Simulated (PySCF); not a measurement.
HSi, SMILES [SiH] (connectivity only; charge and spin as stated), charge +1, multiplicity 1. Heavy atoms are numbered as in [SiH:1]. Hydrogens are named by the atom that carries them.

Geometry: r2SCAN-D4/def2-TZVPD.

Method: PBE/def2-TZVPD (PySCF).

Mulliken values depend strongly on the basis, most of all with diffuse functions as here. ESP charges are fitted to the potential on shells at 1.4 to 2.0 van der Waals radii. Atomic charges (e), one atom of each kind:

| atom | meta-Löwdin | ESP fit | IAO | Mulliken |
|---|---|---|---|---|
| Si1 (SiH) | 1.00 | [?] | 1.04 | 0.90 |
| H on Si1 | 0.00 | [?] | -0.04 | 0.10 |

**Question.** Complete the blanks. (An estimate is asked for; the answer gives what the named calculation found.)

**Answer.** 
- Si1 (SiH), ESP fit: 0.96
- H on Si1, ESP fit: 0.04
